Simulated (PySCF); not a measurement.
Start geometry of `C=C(I)S[SiH3]` from a GFN2-xTB structure with every atom displaced at random (by about 0.01 Å) (Å):
```
atom  x, y, z in Å
C1     2.2270   -0.2816   -0.3054
C2     1.0334    0.0619    0.2158
I3     0.6628    2.0817    0.8103
S4    -0.1805   -1.1237    0.5155
Si5   -2.0331   -0.1094   -0.0888
H6     2.9941    0.4649   -0.4470
H7     2.4036   -1.2724   -0.6192
H8    -2.4247    0.7796    1.0034
H9    -2.9162   -1.2325   -0.2577
H10   -1.7160    0.6105   -1.2964
```

Question: What comes out of this run: PBE0-D3(BJ)/def2-SVP geometry optimisation, gas phase, def2 core potentials past Kr (PySCF)?

Answer: 
```
atom  x, y, z in Å
C1     2.1772   -0.2079   -0.3980
C2     1.0648    0.0822    0.2804
I3     0.8148    2.0214    1.1049
S4    -0.1653   -1.1351    0.6200
Si5   -1.9698   -0.1544   -0.0636
H6     2.9826    0.5184   -0.5244
H7     2.2956   -1.2025   -0.8378
H8    -2.4659    0.8568    0.9113
H9    -2.9449   -1.2777   -0.1678
H10   -1.7378    0.4766   -1.3938
```

The energy falls by 16.4 kJ/mol over 6 energy and gradient evaluations, the largest force component goes from 0.0332 to 2.8e-04 Eh/bohr, and the atoms move by 0.159 Å rms after alignment. The bond that changes most is Si5–H9 (SiH3 silicon to Si–H hydrogen), which lengthens by 0.052 Å. Bonds longer at the end by more than 0.005 Å: 6 of 9; shorter: 3. Among the angles that change most is S4–Si5–H8, from 107.5° to 112.2°. Among the dihedrals that turn most is I3–C2–S4–Si5, from 44° to 55°. Rotational constants go from 2484, 1052, 780.4 to 2595, 982.3, 768.7 MHz. The orientation of the end geometry is arbitrary; only internal coordinates are fixed.

The run used 115 basis functions and 45 SCF cycles in all. Hardware: one thread of an Intel Xeon Platinum 8124M at 3.00 GHz (shared host). Cost: 45 s, 0.51 GiB resident at most.

No PBE0-D3(BJ)/def2-SVP frequencies stand behind this structure, so it isn't proved a minimum. One conformer, not necessarily the lowest.
